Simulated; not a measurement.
Reactions of CH8O4Si2, SMILES `O[SiH2]C[Si](O)(O)O`.

Program: an electronic-structure code. Geometries: PBE0-D4/def2-TZVP. ΔE: electronic, gas phase. CBS: MP2 limit from def2 TZ/QZ plus the TZ coupled-cluster correction, frozen cores. This one scheme is used for every species. Functionals use def2-TZVPP. B3LYP here is the variant with VWN-RPA as its local correlation; programs differ in this. For Se outer-core shells are correlated without core-valence functions, which leaves a few kJ/mol of doubt a bond. Scalar relativity is left out up to krypton. Each species was taken in one conformer, which may not be the lowest.

```json
{"reaction": "`O[SiH2]C[Si](O)(O)O` + `N[SiH2][AlH2]` → `O[SiH2]N[SiH2][AlH2]` + `C[Si](O)(O)O`", "PBE0-D4 (eV)": "-0.48", "B3LYP-D4 (eV)": "-0.55", "r2SCAN-D4 (eV)": "-0.51", "HF/CBS(def2) (eV)": "-0.72", "CCSD(T)/CBS(def2) (eV)": "-0.55"}
{"reaction": "`O[SiH2]C[Si](O)(O)O` → `CO[SiH](O)O[SiH2]O`", "PBE0-D4 (eV)": "0.09", "B3LYP-D4 (eV)": "-0.11", "r2SCAN-D4 (eV)": "0.03", "HF/CBS(def2) (eV)": "-0.47", "CCSD(T)/CBS(def2) (eV)": "-0.02"}
{"reaction": "`O[SiH2]C[Si](O)(O)O` → `OC[SiH2]O` + `O[Si]O`", "PBE0-D4 (eV)": "4.14", "B3LYP-D4 (eV)": "3.97", "r2SCAN-D4 (eV)": "4.27", "HF/CBS(def2) (eV)": "4.03", "CCSD(T)/CBS(def2) (eV)": "4.15"}
{"reaction": "`O[SiH2]C[Si](O)(O)O` → `CO[Si](O)(O)O[SiH3]`", "PBE0-D4 (eV)": "0.04", "B3LYP-D4 (eV)": "-0.16", "r2SCAN-D4 (eV)": "-0.02", "HF/CBS(def2) (eV)": "-0.59", "CCSD(T)/CBS(def2) (eV)": "-0.05"}
{"reaction": "`O[SiH2]C[Si](O)(O)O` + `CC(O)=S` → `CC(=S)O[SiH2]O` + `C[Si](O)(O)O`", "PBE0-D4 (eV)": "-0.42", "B3LYP-D4 (eV)": "-0.56", "r2SCAN-D4 (eV)": "-0.47", "HF/CBS(def2) (eV)": "-0.75", "CCSD(T)/CBS(def2) (eV)": "-0.54"}
{"reaction": "`O[SiH2]C[Si](O)(O)O` + H₂ → `C[Si](O)(O)O` + `O[SiH3]`", "PBE0-D4 (eV)": "0.10", "B3LYP-D4 (eV)": "0.06", "r2SCAN-D4 (eV)": "0.12", "HF/CBS(def2) (eV)": "-0.31", "CCSD(T)/CBS(def2) (eV)": "0.08"}
{"reaction": "`O[SiH2]C[Si](O)(O)O` + `O[Si](O)(O)S` → `O[SiH2]S[Si](O)(O)O` + `C[Si](O)(O)O`", "PBE0-D4 (eV)": "-0.61", "B3LYP-D4 (eV)": "-0.61", "r2SCAN-D4 (eV)": "-0.63", "HF/CBS(def2) (eV)": "-0.55", "CCSD(T)/CBS(def2) (eV)": "-0.59"}
{"reaction": "`O[SiH2]C[Si](O)(O)O` → `C[Si](O)(O)O` + `O[SiH]`", "PBE0-D4 (eV)": "2.27", "B3LYP-D4 (eV)": "2.08", "r2SCAN-D4 (eV)": "2.33", "HF/CBS(def2) (eV)": "1.96", "CCSD(T)/CBS(def2) (eV)": "2.17"}
{"reaction": "`O[SiH2]C[Si](O)(O)O` + `O[SiH2][SeH]` → `O[SiH2][SiH2][SeH]` + `OC[Si](O)(O)O`", "PBE0-D4 (eV)": "2.29", "B3LYP-D4 (eV)": "2.36", "r2SCAN-D4 (eV)": "2.43", "HF/CBS(def2) (eV)": "2.54", "CCSD(T)/CBS(def2) (eV)": "2.49"}
{"reaction": "`O[SiH2]C[Si](O)(O)O` + H₂O → `O[Si](O)(O)O` + `C[SiH2]O`", "PBE0-D4 (eV)": "-0.85", "B3LYP-D4 (eV)": "-0.93", "r2SCAN-D4 (eV)": "-0.94", "HF/CBS(def2) (eV)": "-1.29", "CCSD(T)/CBS(def2) (eV)": "-0.91"}
```

Largest T1 diagnostic: 0.017, for `CC(O)=S`.

Wall-clock times of runs on species here (2 to 15 atoms): PBE0-D4/def2-TZVPP single point (21 runs), 0.05 to 10 s each on 2 to 4 threads, plus one NVIDIA H100 GPU for 5 of the runs; B3LYP-D4/def2-TZVPP single point (21 runs), 0.1 to 12 s each on 2 to 4 threads, plus one NVIDIA H100 GPU for 5 of the runs; CCSD(T)/def2-TZVPP single point (21 runs), 0.1 s to 6.7 min each on 2 to 4 threads, plus one NVIDIA H100 GPU for 6 of the runs; PBE0-D4/def2-TZVP vibrational analysis (13 runs), 0.15 s to 4.1 min each on 2 to 4 threads. They ran on various AMD EPYC, Arm Neoverse and Intel Xeon processors (where recorded). Some hosts and some GPUs were shared, so the times are rough. The program was a development build.
